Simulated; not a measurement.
Values are calculated unless marked as measured or tabulated.
All-electron atom: Mo4+ in [Kr] 4d1 5p1 (not the ground configuration).

Code: a radial shooting solver on a logarithmic mesh with Libxc functionals. Model: Dirac Kohn-Sham, BLYP, spin-unpolarised, spherical densities, finite nucleus; open shells fill j = l - 1/2 first; Fermi nuclear charge, rms radius 4.4091 fm.

Energy parts (eV):
total: -110092.166
kinetic: 114169.242
electron-nucleus: -263924.320
Hartree: 42995.249
exchange-correlation: -3332.336

Orbitals (lengths in bohr, moments of r in powers of bohr; <r^-3> diverges for s and p1/2; r(max) is where P^2 peaks):
orbital,occ.,eigenvalue (eV),<r>,r(max),<r^-3>,small-component weight
1s1/2,2,-19871.43,0.03517,0.02287,-,2.35e-02
2s1/2,2,-2854.225,0.1534,0.1297,-,4.81e-03
2p1/2,2,-2630.517,0.1307,0.1009,-,4.82e-03
2p3/2,4,-2523.907,0.1353,0.1047,2398,4.66e-03
3s1/2,2,-531.2837,0.4286,0.3837,-,1.28e-03
3p1/2,2,-446.2050,0.4232,0.3708,-,1.23e-03
3p3/2,4,-428.6251,0.4337,0.3801,400.6,1.19e-03
3d3/2,4,-278.2157,0.4127,0.3205,58.51,1.07e-03
3d5/2,6,-274.8822,0.4162,0.3232,55.78,1.06e-03
4s1/2,2,-116.6479,1.079,0.9788,-,3.07e-04
4p1/2,2,-91.5983,1.162,1.036,-,2.66e-04
4p3/2,4,-88.8351,1.188,1.059,63.27,2.56e-04
4d3/2,1,-50.7984,1.473,1.246,6.254,1.70e-04
4d5/2,0,-50.4487,1.482,1.254,5.961,1.68e-04
4f5/2,0,-20.6314,2.746,2.337,0.1906,4.34e-05
4f7/2,0,-20.6255,2.748,2.339,0.1898,4.33e-05
5s1/2,0,-39.2502,2.465,2.306,-,8.01e-05
5p1/2,1,-32.3477,2.749,2.569,-,6.73e-05
5p3/2,0,-31.7911,2.794,2.616,12.83,6.57e-05

The highest occupied level is 5p1/2 at -32.348 eV. The configuration is held as typed, so some empty levels lie below it. Summed over all electrons, <r^2> = 27.07 bohr^2, which gives a Langevin (diamagnetic) susceptibility term of -21.4 x 10^-6 cm^3/mol.

Cost: the run behind this took 0.18 s of wall time on one thread (processor not recorded).
